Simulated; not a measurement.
`C#CB(C)CCl` + CH₄ → `CB(C)CCl` + acetylene  (formal exchange of groups at a B–C bond)

Gas-phase electronic energies from the program, PBE0-D4/def2-TZVP geometries. CCSD(T)/CBS adds triple-zeta CCSD(T) − MP2 to the extrapolated MP2 energy (def2 sets, frozen cores). This one scheme is used for every species. DFT in def2-TZVPP. B3LYP here is the variant with VWN-RPA as its local correlation; programs differ in this. One conformer a species, not always the lowest.

| level | ΔE (kcal/mol) | difference from CCSD(T)/CBS |
| --- | --- | --- |
| PBE-D4 | 14.4 | 1.8 |
| r2SCAN-D4 | 14.4 | 1.8 |
| PBE0-D4 | 13.6 | 1.0 |
| B3LYP-D4 | 14.4 | 1.8 |
| ωB97X-V | 12.4 | -0.2 |
| ωB97M-V | 12.4 | -0.2 |
| B2PLYP | 14.1 | 1.5 |
| PBE | 14.4 | 1.8 |
| r2SCAN | 14.4 | 1.8 |
| PBE0 | 13.6 | 1.0 |
| MP2/def2-TZVPP | 13.8 | 1.2 |
| SCS-MP2/def2-TZVPP | 13.7 | 1.1 |
| CCSD/def2-TZVPP | 12.5 | -0.1 |
| MP2/def2-QZVPP | 13.6 | 1.0 |
| MP2/CBS(def2) | 13.5 | 0.9 |
| CCSD/CBS(def2) | 12.2 | -0.4 |
| CCSD(T)/CBS | 12.6 | 0 |

Largest T1 diagnostic among the species: 0.013.

From PBE to PBE0 (25 % exact exchange), in def2-TZVPP and without D4, ΔE moves by −0.8 kcal/mol.

CCSD(T)/CBS has its own doubt, a few kJ/mol and more with outer-core shells, so smaller differences from it don't rank the levels.

Wall-clock times of runs on species here (4 to 13 atoms): B97M-V/def2-TZVPP single point (2 runs), 0.85 to 1 s each on 2 threads; CCSD(T)/def2-TZVPP single point (4 runs), 0.55 s to 4.9 min each on 2 to 4 threads. They ran on Arm Neoverse V1 or Intel Xeon Platinum 8488C (where recorded). Some hosts were shared, and the program was a development build.
